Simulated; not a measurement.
ketene (C$_{2}$H$_{2}$O), singlet, geometry from GFN2-xTB.

The input:
Input:
```yaml
crystal:
  periodic: [false, false, false]
  atoms:
    - {symbol: C, position_ang: [-0.01148162, 0.02136311, -1.19190098]}
    - {symbol: C, position_ang: [0.00092956, -0.00172957, 0.09649676]}
    - {symbol: H, position_ang: [0.00249612, 0.94826436, -1.73006124]}
    - {symbol: H, position_ang: [-0.03614064, -0.88566416, -1.76255958]}
    - {symbol: O, position_ang: [0.01211961, -0.02255018, 1.25813077]}
basis:
  gaussian:
    orbitals: 6-31G*
hamiltonian:
  xc: blyp
  dispersion: d3bj
```

**Question.** Estimate the total energy that the program with BLYP-D3BJ/6-31G* returns for this input.

**Answer.** -152.5617 Eh

**Question.** What is the computed number of basis functions (BLYP-D3BJ/6-31G*)?

**Answer.** 49
